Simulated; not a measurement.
The argon ion Ar4+, 14 electrons, occupied as [He] 2s1 2p6 3s2 3p3 (not the ground configuration). Method: non-relativistic Kohn-Sham, PBE, spin-polarised, spherical densities, point nucleus; open shells are filled with parallel spins first; computed with a radial shooting solver on a logarithmic mesh with Libxc functionals.

Normalised radial functions P(r) = r R(r), r in bohr:

r	2s down
0.003977	0.1585
0.005016	0.1961
0.006326	0.2414
0.007978	0.2953
0.01006	0.3582
0.01269	0.4299
0.016	0.5089
0.02018	0.5917
0.02565	0.6746
0.03235	0.7412
0.0408	0.7789
0.05145	0.7675
0.06489	0.6828
0.08183	0.5014
0.1032	0.2085
0.1301	-0.1911
0.1641	-0.6608
0.2086	-1.1414
0.2631	-1.4953
0.3318	-1.6405
0.4185	-1.5297
0.5278	-1.2030
0.6656	-0.7816
0.8394	-0.4065
1.059	-0.1622
1.335	-0.0468
1.697	-0.0085
2.14	-0.0010
2.699	-0.0001
3.404	0.0000
4.293	0.0000

2s down (empty): eigenvalue -383.11 eV, 1 radial node at r = 0.117 bohr, <r> = 0.409 bohr, 90 % of the charge inside 0.636 bohr.

Run time: the run behind this took 0.06 s of wall time on one thread (processor not recorded).
